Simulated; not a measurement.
`Cl[SiH2][CH2][GeH3]` + H₂S → `S[SiH2][CH2][GeH3]` + HCl  (ligand exchange at the Si–Cl bond)

Calculated with an electronic-structure code (gas phase, PBE0-D4/def2-TZVP geometries, no zero-point term in ΔE). CCSD(T)/CBS is the MP2 limit (def2-TZVPP, def2-QZVPP) plus CCSD(T) − MP2 in def2-TZVPP, frozen cores. This one scheme is used for every species. Functionals use def2-TZVPP. For Ge outer-core shells are correlated without core-valence functions, which leaves a few kJ/mol of doubt a bond. Scalar relativity is left out up to krypton. Each species was taken in one conformer, which may not be the lowest.

Q: Is it downhill or uphill in electronic energy at CCSD(T)/CBS, and by how much? (Estimate.)

A: The calculation gave: Uphill: ΔE = +40.7 kJ/mol.

Q: What do these levels give: LDA (SPW92), B97M-V, ωB97X-V, ωB97M-V, B2PLYP, r2SCAN, r2SCANh, r2SCAN0, HF/def2-TZVPP, SCS-MP2/def2-TZVPP, SCS-MP2/def2-QZVPP, HF/CBS(def2)? (An estimate is asked.)

A: The calculation gave: LDA (SPW92) 35.1, B97M-V 41.5, ωB97X-V 42.2, ωB97M-V 42.1, B2PLYP 44.8, r2SCAN 41.9, r2SCANh 42.1, r2SCAN0 42.5, HF/def2-TZVPP 54.1, SCS-MP2/def2-TZVPP 42.5, SCS-MP2/def2-QZVPP 43.4, HF/CBS(def2) 55.1 kJ/mol.

Largest T1 diagnostic among the species: 0.011.

Leaving LDA and LC-ωPBE aside and taking each functional with its dispersion term where it has one, the values, not all of them listed here, spread over 10.5 kJ/mol, from revPBE-D4 to B2PLYP. LDA lies −4.1 kJ/mol from PBE without D4. The D4 term adds −5.8 kJ/mol with B3LYP and −3.2 kJ/mol with PBE0; it sums over pairs of atoms, weighted by their polarisabilities, and B3LYP, whose exchange is more repulsive, gets the larger term.

B3LYP here is the variant with VWN-RPA as its local correlation; programs differ in this.

Wall-clock times of runs on species here (2 to 12 atoms): revPBE-D4/def2-TZVPP single point (4 runs), 0.15 to 1.6 s each on 2 to 4 threads; B97M-V/def2-TZVPP single point (4 runs), 0.55 to 5.5 s each on 2 to 4 threads; CCSD(T)/def2-QZVPP single point (2 runs), 0.95 to 8 s each on 2 threads; PBE0-D4/def2-TZVP vibrational analysis (4 runs), 1.5 s to 2.8 min each on 2 to 4 threads. They ran on Intel Xeon 6975P-C or Intel Xeon Platinum 8581C (where recorded). Some hosts were shared, and the program was a development build.
